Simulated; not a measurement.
Input (RI-MP2/cc-pVQZ):
A basis named .json is the Basis Set Exchange file of that set.

Input:
```yaml
crystal:
  periodic: [false, false, false]
  atoms:
    - {symbol: O, position_ang: [0.29003508, 0.10104762, -1.12736676]}
    - {symbol: O, position_ang: [0.32920390, 0.08660056, 0.41850184]}
    - {symbol: H, position_ang: [1.21176731, 0.36559278, -1.28986981]}
    - {symbol: O, position_ang: [-0.77070989, -0.23334728, 0.87009864]}
basis:
  gaussian:
    orbitals: cc-pVQZ
    fitting: {mean_field: def2-universal-jkfit, correlation: cc-pVQZ-RIFIT.json}
magnetization: {spin_polarized: true, initial_magnetization: 1}
correlation: {method: mp2, electrons: outside_noble_gas}
```

End of the output:

```
integrals: 0.11 GiB planned
249 factors; integrals over basis functions are off by at most 2.4e0 eV
451 factors; integrals over basis functions are off by at most 6.0e-1 eV
mean field: 0.41 GiB planned
mean field evaluation 1: about -6119.7318 eV, gradient 3.0e1 eV
mean field evaluation 2: about -6120.9434 eV, gradient 2.8e1 eV
mean field evaluation 4: about -6123.3779 eV, gradient 2.5e0 eV
mean field evaluation 8: about -6123.6397 eV, gradient 7.5e-1 eV
mean field evaluation 16: about -6123.8671 eV, gradient 1.0e-3 eV
mean field evaluation 32: about -6123.1070 eV, gradient 3.0e0 eV
mean field -6123.86705789 eV, -225.0479634712 hartree, gradient 2.7e-6 eV, S^2 1.144695; 4 other end points of the search recorded, 0 dependent functions left out
3 core orbitals not correlated
reference -6123.86705789 eV, -225.0479634712 hartree; 10, 9 occupied and 182, 183 virtual orbitals, 451 factors
second order -19.53352914 eV of doubles, -0.00000000 eV of singles
Total energy: -6143.40058702 eV, -225.7658074267 hartree
```

It need not be the lowest isomer of its formula.

The determinant is spin-contaminated: <S^2> is 1.14 against 0.75 for a pure state.
